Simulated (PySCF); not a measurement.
Proton-shift isomers of Oc1ccncc1. Gas-phase values, no solvent. One relaxed conformer stands for each flexible species; it need not be the lowest. Strings in code marks are SMILES.

All values below come from TPSSh-D3(BJ)/def2-TZVP // B3LYP-D3(BJ)/def2-SVP (PySCF). All candidates: neutral, multiplicity 1. Excitations are Tamm–Dancoff values on a coarser integration grid. The basis has no diffuse functions, so Rydberg states are missing or too high.

```yaml
LUMO: -0.93 eV
HOMO: -6.58 eV
S1 excitation (TDA): 4.95 eV
```

### Question
Which member has these values?
A) `O=c1cc[nH]cc1`
B) `Oc1ccncc1` (H–O–C–C torsion 0°)
C) `O=C1C=CN=CC1`

### Answer
B, `Oc1ccncc1` (H–O–C–C torsion 0°). The others give `O=C1C=CN=CC1`: -2.89 eV, -6.54 eV, 3.04 eV; `O=c1cc[nH]cc1`: -0.94 eV, -5.66 eV, 4.04 eV
